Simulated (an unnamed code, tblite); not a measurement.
## Ligand exchange: C2H3ClO + C3H9BO → C2H4O2 + C3H8BCl

Species: C2H3ClO (acetyl chloride) `CC(=O)Cl`, singlet; C3H9BO `CC(C)BO`, singlet; C2H4O2 (acetic acid) `CC(=O)O`, singlet; C3H8BCl `CC(C)BCl`, singlet. The partners trade Cl for OH: C–Cl and B–OH bonds give way to C–OH and B–Cl.

Shapes, held fixed at every level: PBE0-D4/def2-TZVP. Flexible molecules stand in one conformer, not always the lowest. Programs: unnamed code, tblite 0.8.0. The zero-point and thermal change to 298 K, harmonic and unscaled (PBE0-D4/def2-TZVP), is +0.6 kJ/mol.

```json
{"level": "GFN1-xTB", "kind": "semi-empirical", "ΔH(298 K) (kJ/mol)": "-10.2", "less CCSD(T)/CBS estimate": "-9.3"}
{"level": "HF/def2-TZVPP", "kind": "Hartree–Fock", "ΔH(298 K) (kJ/mol)": "-17.1", "less CCSD(T)/CBS estimate": "-16.2"}
{"level": "SPW92/def2-TZVPP", "kind": "LDA", "ΔH(298 K) (kJ/mol)": "-1.7", "less CCSD(T)/CBS estimate": "-0.8"}
{"level": "PBE-D4/def2-TZVPP", "kind": "GGA", "ΔH(298 K) (kJ/mol)": "+3.6", "less CCSD(T)/CBS estimate": "+4.5"}
{"level": "B3LYP-D4/def2-TZVPP", "kind": "global hybrid", "ΔH(298 K) (kJ/mol)": "+2.8", "less CCSD(T)/CBS estimate": "+3.7"}
{"level": "r2SCAN0-D4/def2-TZVPP", "kind": "global hybrid", "ΔH(298 K) (kJ/mol)": "-7.0", "less CCSD(T)/CBS estimate": "-6.1"}
{"level": "wB97M-V/def2-TZVPP", "kind": "range-separated hybrid", "ΔH(298 K) (kJ/mol)": "-4.2", "less CCSD(T)/CBS estimate": "-3.3"}
{"level": "CCSD/def2-TZVPP", "kind": "coupled cluster or CI", "ΔH(298 K) (kJ/mol)": "-5.5", "less CCSD(T)/CBS estimate": "-4.6"}
{"level": "CCSD(T)/CBS estimate", "kind": "coupled cluster or CI", "ΔH(298 K) (kJ/mol)": "-0.9", "less CCSD(T)/CBS estimate": "0.0"}
```

The highest level, CCSD(T)/CBS estimate, gives ΔH(298 K) = -0.9 kJ/mol; the levels span -17.1 to +3.6. That is about zero within the method's error. They disagree on the sign: 2 of 9 are positive. The column of differences is taken from that level and isn't an error. No measured value is set beside it here. The CBS estimate extrapolates MP2 from def2-TZVPP and def2-QZVPP and adds CCSD(T) − MP2 in the triple-zeta set, cores frozen.

Cost, on various AMD EPYC, Arm Neoverse and Intel Xeon processors (where recorded), for example: B3LYP-D4/def2-TZVPP single point in the unnamed code (4 runs, 7 to 14 atoms), 1.5 to 5.5 s each on 2 to 4 threads; wB97M-V/def2-TZVPP single point in the unnamed code (4 runs, 7 to 14 atoms), 3.6 to 13 s each on 2 to 4 threads; PBE0-D4/def2-TZVP vibrational analysis in the unnamed code (4 runs, 7 to 14 atoms), 40 s to 3.2 min each on 2 to 4 threads. Some hosts were shared with other jobs. The unnamed code was a development build.
